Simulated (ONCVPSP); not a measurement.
Building the ONCV potential for Nd (PBE, scalar-relativistic).

The input file (ONCVPSP 4.0.1):

```
# ATOM AND REFERENCE CONFIGURATION
# atsym  z   nc   nv     iexc    psfile
  Nd 60.00   10    3        4      upf
#
#   n    l    f
    1    0    2.00
    2    0    2.00
    2    1    6.00
    3    0    2.00
    3    1    6.00
    3    2   10.00
    4    0    2.00
    4    1    6.00
    4    2   10.00
    5    0    2.00
    4    3    4.00
    5    1    6.00
    6    0    2.00
#
# PSEUDOPOTENTIAL AND OPTIMIZATION
# lmax
    3
#
#   l,   rc,      ep,       ncon, nbas, qcut
    0    3.00    0.00    4    8    2.30
    1    2.85    0.00    3    6    5.70
    2    3.15    0.06    5    9    2.70
    3    1.50    0.00    4    8   10.30
#
# LOCAL POTENTIAL
# lloc, lpopt,  rc(5),   dvloc0
    4    5    1.25    0.00
#
# VANDERBILT-KLEINMAN-BYLANDER PROJECTORs
# l, nproj, debl
    0    2    1.80
    1    2    1.10
    2    2    3.70
    3    3    1.90
#
# MODEL CORE CHARGE
# icmod, fcfact, rcfact
    0    0.00    0.00
#
# LOG DERIVATIVE ANALYSIS
# epsh1, epsh2, depsh
   -2.00    5.00    0.02
#
# OUTPUT GRID
# rlmax, drl
    6.00    0.01
#
# TEST CONFIGURATIONS
# ncnf
    4
# nvcnf
#   n    l    f
    3
    4    3    4.00
    5    1    6.00
    6    0    1.00
#
    3
    4    3    4.00
    5    1    6.00
    6    0    0.00
#
    3
    4    3    3.00
    5    1    6.00
    6    0    0.00
#
    4
    4    3    4.00
    5    1    6.00
    6    0    1.50
    5    2    0.50
#
```

Command:

```bash
oncvpsp.x < Nd.dat > Nd.out
```

The program printed (shortened: citation, most of the input echo, consistency checks and plot data are left out):

```
ONCVPSP  (Optimized Norm-Conservinng Vanderbilt PSeudopotential)
scalar-relativistic version 4.0.1

#   n    l    f        energy (Ha)
    1    0    2.00    -1.5950596E+03
    2    0    2.00    -2.5798917E+02
    2    1    6.00    -2.3061490E+02
    3    0    2.00    -5.5971809E+01
    3    1    6.00    -4.7340061E+01
    3    2   10.00    -3.5370641E+01
    4    0    2.00    -1.1130775E+01
    4    1    6.00    -8.3042634E+00
    4    2   10.00    -4.2877124E+00
    5    0    2.00    -1.4870208E+00
    4    3    4.00    -6.4376688E-02
    5    1    6.00    -8.1176856E-01
    6    0    2.00    -1.2869980E-01

Reference configufation results
  iterations    36
  all-electron total energy (Ha)   -9.62398475D+03

Begin loop to  construct optimized pseudo wave functions
and semi-local pseudopoentials for all angular momenta

   Wellstate for l =  0  n =  8
     eigenvalue =   1.6713
     asymptotic potential =   2.1713
     half-point radius =  5.2764

Calculating optimized projector #   1

 for l=   0

    Fraction of norm inside rc  0.160908
    Optimizing pswf for qcut=   2.30 a_B^-1,  ecut=   2.64 Ha

optimize: ERROR ps0norm > uunorm, code will stop
```

The run stopped because the continuity conditions at rc already need more norm inside rc than the all-electron wave has, so norm conservation cannot be met.

The run took about 0.43 s on one core of a shared server CPU.
